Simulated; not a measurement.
Results of a calculation; reference values are marked as such.
Am LVI, configuration [Kr] 4d4. Code: a radial shooting solver on a logarithmic mesh with Libxc functionals. Model: Dirac Kohn-Sham, PBE, spin-unpolarised, spherical densities, finite nucleus; open shells fill j = l - 1/2 first; Fermi nuclear charge, rms radius 5.9048 fm.

Normalised radial functions P(r) = r R(r) (large component), r in bohr:

| r | 3d5/2 | 4s1/2 | 4p3/2 |
|---|---|---|---|
| 0.0008493 | 0.0000 | 0.3223 | 0.0059 |
| 0.001217 | 0.0001 | 0.4000 | 0.0114 |
| 0.001745 | 0.0003 | 0.4858 | 0.0219 |
| 0.002481 | 0.0009 | 0.5692 | 0.0409 |
| 0.003556 | 0.0025 | 0.6371 | 0.0762 |
| 0.005097 | 0.0069 | 0.6571 | 0.1387 |
| 0.007247 | 0.0181 | 0.5864 | 0.2410 |
| 0.01039 | 0.0471 | 0.3690 | 0.4037 |
| 0.01477 | 0.1152 | -0.0167 | 0.6217 |
| 0.02117 | 0.2724 | -0.5338 | 0.8610 |
| 0.03035 | 0.5955 | -0.9433 | 0.9764 |
| 0.04315 | 1.1509 | -0.8426 | 0.7316 |
| 0.06185 | 1.9449 | 0.0462 | -0.0651 |
| 0.08864 | 2.6720 | 1.1994 | -1.0857 |
| 0.126 | 2.7704 | 1.1679 | -1.2459 |
| 0.1807 | 1.9548 | -0.6622 | 0.2249 |
| 0.2569 | 0.8277 | -2.2174 | 1.9452 |
| 0.3682 | 0.1636 | -1.6304 | 1.8275 |
| 0.5278 | 0.0111 | -0.4084 | 0.5947 |
| 0.7504 | 0.0002 | -0.0299 | 0.0603 |

3d5/2: eigenvalue -6719.5 eV, 0 radial nodes, <r> = 0.133 bohr, 90 % of the charge inside 0.204 bohr. 4s1/2: eigenvalue -4123.3 eV, 3 radial nodes at r = 0.0146, 0.0610, 0.162 bohr, <r> = 0.281 bohr, 90 % of the charge inside 0.399 bohr. 4p3/2: eigenvalue -3610.6 eV, 2 radial nodes at r = 0.0604, 0.174 bohr, <r> = 0.303 bohr, 90 % of the charge inside 0.432 bohr.

Timing: the run behind this took 0.08 s of wall time on one thread (processor not recorded).
